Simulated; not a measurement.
Someone proposes this structure and relaxes it. [disilazane]+ (intended: bonds 1 H–N, 6 H–Si, 2 N–Si), all coordinates scaled by 0.88.

```xyz
10

Si     1.3249    -0.2406     0.3190
N      0.0627    -0.0898    -0.5204
Si    -1.3400     0.3307    -0.1009
H      2.2879    -0.3684    -0.5262
H      1.4327     0.8254     1.0287
H      1.2755    -1.2762     1.0905
H      0.0885    -0.5334    -1.2874
H     -1.9387    -0.5871     0.5839
H     -1.9780     0.5461    -1.1985
H     -1.2156     1.3931     0.6113
```
Charge +1, spin multiplicity 2.

The numbers are results of PBE0/def2-TZVP, unrestricted, not measurements.

After 17 energy evaluations the energy has fallen by 143.3 kcal/mol and the intended bonds are there. The end point (C2v): probably a shallow saddle point (49i cm⁻¹; another run reaches a lower structure with the same bonds). The lowest imaginary mode moves mainly H9, H4, H6, H8, H10. The symmetry of the start probably held the run here.
Pushed off the saddle, the structure relaxes by a further 0.06 kcal/mol and now the bonds are those of the previous point (now against before: another conformation, H–Si–N–Si torsions 16/103/140° against 0/121/122°). The end point (C2): minimum.

Final geometry:
```xyz
10

Si     1.5812    -0.2439     0.4103
N     -0.0377    -0.4566    -0.3821
Si    -1.5591     0.5132    -0.1854
H      2.3464     0.3856    -0.6993
H      1.3395     0.6499     1.5558
H      2.0387    -1.6125     0.7248
H     -0.1024    -1.2405    -1.0369
H     -2.3450    -0.3903     0.6974
H     -2.1224     0.6264    -1.5459
H     -1.1397     1.7685     0.4610
```

Another start of this set ends 15.8 kcal/mol lower at this level (bonds 3 H–N, 4 H–Si, 1 N–Si, 1 Si–Si; C1). At the end point <S²> = 0.76. Bonds are judged by distance (1.2 times the sum of covalent radii, 1.32 for bridging hydrogen, 1.5 where pieces are held stiffly; atoms across a flat four-ring of two O, N, S or halogen bridges, and doubly bridged s-block atoms, are not joined).
